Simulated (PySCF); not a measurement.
A PySCF script (with the pyscf-properties extension) for the NMR shieldings of `C[C@@H](Cl)[Ga@@H-]1[F+][Ga@@H-]([CH3])[Cl+]1`, C3H9Cl2FGa2, on a GFN2-xTB geometry:

```python
import basis_set_exchange as bse
import numpy as np
from pyscf import gto, dft
from pyscf.prop import nmr

atoms = """
C    -3.390878    0.854671    0.669077
C    -2.252624   -0.009806    0.168517
Cl   -2.497922   -0.384584   -1.607838
Ga   -0.466211    0.644254   -0.496261
F     0.615428   -0.978678   -0.917501
Ga    2.221462   -0.995609    0.393623
C     3.850815   -0.510342   -0.683514
Cl    1.161290    0.884878    1.136561
H    -3.232237    1.062089    1.727458
H    -4.349372    0.349259    0.549557
H    -3.426606    1.802724    0.133305
H    -2.271966   -0.985991    0.663309
H    -0.160799    1.627352   -1.627421
H     1.735497   -2.146790    1.310658
H     3.539291    0.195422   -1.460283
H     4.310471   -1.373917   -1.167672
H     4.607363   -0.022902   -0.064028
"""
names = dict.fromkeys(["C", "Cl", "Ga", "F", "H"], "pcSseg-1")
basis = {el: gto.basis.parse(bse.get_basis(n, elements=[el], fmt="nwchem")) for el, n in names.items()}
mol = gto.M(atom=atoms, basis=basis, charge=0, verbose=0)
mf = dft.RKS(mol, xc="PBE0")
mf.grids.level = 2
mf.grids.alignment = dft.numint.BLKSIZE   # the property module wants whole blocks of grid points
mf.conv_tol = 1e-9
mf.kernel()

calc = nmr.RKS(mf)   # GIAO
C = mf.mo_coeff
Co = C[:, mf.mo_occ > 0]
resp = mf.gen_response(singlet=True, hermi=2)
def vind(x):   # induced exchange potential for any number of trial vectors
    d = np.einsum("pi,xij,qj->xpq", C, 2 * x.reshape(-1, C.shape[1], Co.shape[1]), Co, optimize=True)
    return np.einsum("xpq,pi,qj->xij", resp(d - d.transpose(0, 2, 1)), C, Co, optimize=True).ravel()
mo1, _ = nmr.rhf.solve_mo1(calc, with_cphf=vind)
sigma = calc.kernel(mo1)
for i, s in enumerate(sigma):   # ppm
    print("%2d %-2s %9.2f" % (i, mol.atom_pure_symbol(i), np.trace(s) / 3))
```

Problem. What does it print?

Solution. 
```
 0 C     162.33
 1 C     134.97
 2 Cl    849.65
 3 Ga   1567.69
 4 F     341.04
 5 Ga   1417.89
 6 C     185.39
 7 Cl    882.11
 8 H      29.86
 9 H      29.69
10 H      30.09
11 H      27.98
12 H      26.55
13 H      25.96
14 H      30.95
15 H      31.09
16 H      31.23
```

These numbers come from an equivalent density-fitted implementation of the same equations, which agrees with the script to about 0.01 ppm for H and up to a few tenths of a ppm for heavy atoms, so last digits may differ.

Relativistic effects, spin–orbit coupling among them, are left out; they matter for Ga and for the light atoms bonded to it.

Size and cost of the density-fitted run: 243 basis functions, 2 min wall time on 1 thread of an Arm Neoverse N1, shared host; peak memory 1.1 GiB.
